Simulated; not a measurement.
Results of a calculation; reference values are marked as such.
Species: Pa III. Configuration: [Rn] 5f2 7d1 (not the ground configuration). Code: a radial shooting solver on a logarithmic mesh with Libxc functionals. Model: Dirac Kohn-Sham, PBEsol, spin-unpolarised, spherical densities, finite nucleus; open shells are shared between the two j in proportion to 2j + 1; Fermi nuclear charge, rms radius 5.6995 fm.

Radial electron density D(r) = 4 pi r^2 rho(r):

r (bohr)   D(r) (e/bohr)
0.0006531          12.08
0.0007726          15.25
0.0009066          18.95
0.001072           23.70
0.001269           29.44
0.001501           36.33
0.001761           44.06
0.002083           53.45
0.002464           64.14
0.002915           75.98
0.003449           88.68
0.004047           101.1
0.004787           113.7
0.005663           125.0
0.006699           133.8
0.007861           138.9
0.0093             140.3
0.011              137.6
0.01301            132.0
0.01539            126.1
0.01807            123.2
0.02137            126.0
0.02528            136.3
0.0299             152.2
0.03509            167.2
0.04151            175.5
0.04911            171.4
0.05809            157.3
0.06872            143.9
0.08064            142.7
0.09539            155.3
0.1128             168.8
0.1335             164.5
0.1566             140.2
0.1853             112.1
0.2192             104.1
0.2593             115.4
0.3067             121.2
0.36               105.2
0.4258             74.36
0.5037             50.04
0.5958             40.20
0.6992             36.64
0.8271             30.53
0.9785             22.08
1.157              15.30
1.369              11.40
1.607              8.893
1.901              6.221
2.248              3.586
2.66               1.612
3.121             0.5809
3.692             0.1773
4.368             0.1327
5.167             0.2011
6.112             0.2373
7.172             0.1904
8.484            0.09518
10.04            0.03022
11.87           0.005903
13.93          0.0007364

D(r) has 5 maxima, at r = 0.00901, 0.0429, 0.119, 0.297, 6.06 bohr, and minima at 0.0184, 0.0756, 0.212, 4.13 bohr, inside which lie 2.07, 10.94, 30.16, 88.08 electrons.

The run behind this took 0.23 s on one thread (processor not recorded).
